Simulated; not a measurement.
All numbers were calculated with an electronic-structure code.

Basis-set series for `C[S][Zn][Cl]`. The species carries charge 0 and has multiplicity 1. Geometry: relaxed with PBE0-D4/def2-TZVP. It is one conformer, not always the lowest.

```
functional       basis  functions  energy (Eh)  HOMO (eV)  LUMO (eV)
   PBE0-D4    def2-SVP         96  -2676.64180      -6.86      -0.92
   PBE0-D4  def2-TZVPP        221  -2677.24542      -7.08      -1.15
   ωB97M-V    def2-SVP         96  -2677.05920      -8.99       0.69
   ωB97M-V  def2-TZVPP        221  -2677.66303      -9.26       0.52
```

(1) Give the rows for def2-QZVPP. (Best estimate.)

Results:

(1) The calculation gave: 
```
functional       basis  functions  energy (Eh)  HOMO (eV)  LUMO (eV)
   PBE0-D4  def2-QZVPP        387  -2677.31859      -7.11      -1.22
   ωB97M-V  def2-QZVPP        387  -2677.73354      -9.29       0.27
```

Positive LUMOs are unbound and depend on the basis. Scalar relativity is left out up to krypton.

Wall-clock times of runs on this molecule (7 atoms): PBE0-D4/def2-SVP single point, 0.6 s; PBE0-D4/def2-TZVP vibrational analysis, 54 s. They ran on 4 threads of Intel Xeon 6975P-C. The hosts were shared, so the times are rough. The program was a development build.
